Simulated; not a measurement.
Computed with an electronic-structure code on PBE0-D4/def2-TZVP structures; ΔE is electronic, products minus reactants. CCSD(T)/CBS adds triple-zeta CCSD(T) − MP2 to the extrapolated MP2 energy (def2 sets, frozen cores). Functionals use def2-TZVPP. For Br, Ga outer-core shells are correlated without core-valence functions, which leaves a few kJ/mol of doubt a bond. Scalar relativity is left out up to krypton. Each species was taken in one conformer, which may not be the lowest.

Reaction (redistribution): `CO[Si](C)(N)Br` + `[OH][Ga]([Br])[O][SiH3]` → `CO[Si](C)(N)O` + `[SiH3][O][Ga]([Br])[Br]`

| species | B2PLYP energy (Eh) |
| --- | --- |
| `CO[Si](C)(N)Br` | -3074.22615 |
| `[OH][Ga]([Br])[O][SiH3]` | -4940.63600 |
| `CO[Si](C)(N)O` | -576.26766 |
| `[SiH3][O][Ga]([Br])[Br]` | -7438.62086 |

Q: Work out ΔE.

A: ΔE = (-576.26766) + (-7438.62086) − (-3074.22615) − (-4940.63600) = -0.02637 Eh = -69.2 kJ/mol. CCSD(T)/CBS gives -65.7 kJ/mol.

Largest T1 diagnostic among the species: 0.012.

In def2-TZVPP, CCSD(T) changes the Hartree–Fock value by +17.1 kJ/mol (the triples alone add +2.7 kJ/mol) and MP2 changes it by +22.1 kJ/mol. From PBE to PBE0 (25 % exact exchange), in def2-TZVPP and without D4, ΔE moves by −6.2 kJ/mol.

Wall times of runs on species here (8 to 15 atoms): CCSD(T)/def2-TZVPP single point (4 runs), 3.8 to 16 s each; PBE0-D4/def2-TZVP vibrational analysis (2 runs), 56 to 65 s each. They ran on one NVIDIA H100 GPU, with 2 threads of AMD EPYC 7R13 (where recorded). Some hosts and some GPUs were shared, so the times are rough. The program was a development build.
